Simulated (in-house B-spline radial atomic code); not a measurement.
Orbital energies and mean radii along the 17-electron series, configuration [Ne] 3s2 3p5. The effective charge is n√(-2ε), a non-relativistic measure. Computed with a radial B-spline atomic code at the basis-set limit: Dirac-Hartree-Fock, average of the configuration, finite nuclei.

| ion | Z | energy of 3p3/2 (Eh) | mean radius of 3p3/2 (bohr) | energy of 3s1/2 (Eh) | mean radius of 3s1/2 (bohr) | effective charge of 3p3/2 |
| --- | --- | --- | --- | --- | --- | --- |
| Tm52+ | 69 | -181.26 | 0.20362 | -197.34 | 0.20422 | 57.119 |
| Yb53+ | 70 | -187.82 | 0.20013 | -204.72 | 0.20047 | 58.145 |
| Lu54+ | 71 | -194.51 | 0.19676 | -212.26 | 0.19683 | 59.17 |
| Hf55+ | 72 | -201.31 | 0.19349 | -219.96 | 0.19329 | 60.197 |
| Ta56+ | 73 | ? | ? | ? | ? | ? |
| W57+ | 74 | -215.29 | 0.18725 | -235.86 | 0.18651 | 62.252 |
| Re58+ | 75 | -222.47 | 0.18427 | -244.07 | 0.18326 | 63.281 |
| Os59+ | 76 | -229.77 | 0.18137 | -252.45 | 0.1801 | 64.31 |
| Ir60+ | 77 | -237.19 | 0.17856 | -261 | 0.17702 | 65.34 |
| Pt61+ | 78 | -244.73 | 0.17583 | -269.74 | 0.17401 | 66.371 |
| Au62+ | 79 | -252.4 | 0.17317 | -278.65 | 0.17108 | 67.403 |
| Hg63+ | 80 | -260.19 | 0.17059 | -287.74 | 0.16823 | 68.436 |
| Tl64+ | 81 | ? | ? | ? | ? | ? |
| Pb65+ | 82 | -276.15 | 0.16563 | -306.5 | 0.16272 | 70.504 |
| Bi66+ | 83 | ? | ? | ? | ? | ? |
| Po67+ | 84 | -292.62 | 0.16093 | -326.03 | 0.15747 | 72.575 |
| At68+ | 85 | -301.04 | 0.15867 | -336.1 | 0.15493 | 73.613 |
| Rn69+ | 86 | -309.6 | 0.15646 | -346.36 | 0.15245 | 74.651 |
| Fr70+ | 87 | -318.27 | 0.15431 | -356.84 | 0.15002 | 75.69 |
| Ra71+ | 88 | -327.08 | 0.15222 | -367.53 | 0.14764 | 76.73 |
| Ac72+ | 89 | -336.02 | 0.15017 | -378.44 | 0.14531 | 77.771 |

**Question.** Fill in the row of Ta56+.

**Answer.** energy of 3p3/2 (Eh): -208.24; mean radius of 3p3/2 (bohr): 0.19032; energy of 3s1/2 (Eh): -227.83; mean radius of 3s1/2 (bohr): 0.18986; effective charge of 3p3/2: 61.224.

**Question.** Fill in the row of Tl64+.

**Answer.** energy of 3p3/2 (Eh): -268.11; mean radius of 3p3/2 (bohr): 0.16808; energy of 3s1/2 (Eh): -297.03; mean radius of 3s1/2 (bohr): 0.16544; effective charge of 3p3/2: 69.469.

**Question.** Fill in the row of Bi66+.

**Answer.** energy of 3p3/2 (Eh): -284.32; mean radius of 3p3/2 (bohr): 0.16325; energy of 3s1/2 (Eh): -316.17; mean radius of 3s1/2 (bohr): 0.16006; effective charge of 3p3/2: 71.539.

**Question.** How does the screening of 3p3/2 change?

**Answer.** Z less the effective charge goes from 11.88 at Z = 69 to 11.23 at Z = 89; as the effective charge is taken from the energy by the non-relativistic formula, relativistic binding enters this too.

Run times: 21 timed runs behind this took 0.24 to 0.76 s of wall time each (median 0.46 s), on one thread (processor not recorded).
